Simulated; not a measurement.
```yaml
crystal:
  periodic: [false, false, false]
  atoms:
    - {symbol: C, position_ang: [-0.406756, -1.275507, 0.798648]}
    - {symbol: C, position_ang: [0.654049, -0.270860, 0.251217]}
    - {symbol: S, position_ang: [2.305859, -0.287667, 0.650960]}
    - {symbol: Si, position_ang: [0.128947, 1.194995, -0.947643]}
    - {symbol: F, position_ang: [-0.993261, 0.632550, -2.054990]}
    - {symbol: Cl, position_ang: [-0.830001, 2.707070, 0.232572]}
    - {symbol: H, position_ang: [0.064103, -2.051573, 1.495854]}
    - {symbol: H, position_ang: [-0.932430, -1.803570, -0.078096]}
    - {symbol: H, position_ang: [-1.230602, -0.700335, 1.360475]}
    - {symbol: H, position_ang: [1.327453, 1.801243, -1.705953]}
basis:
  gaussian: {orbitals: aug-cc-pVTZ}
hamiltonian: {xc: {name: HF}}
correlation: {method: mp2, frozen_orbitals: {C: 0}}
output: {forces: true}
```

```sh
$ dft run in.yaml --threads 4 --pin off --events-out ev --progress --plain --max-ram 10444MiB
```

Shortened log:

```
Functional definition: HF
Error: "frozen_orbitals" has no count for S
```

In this input frozen orbitals are typed for one element alone, and the program wants a count for each. The input was rejected before any iteration.
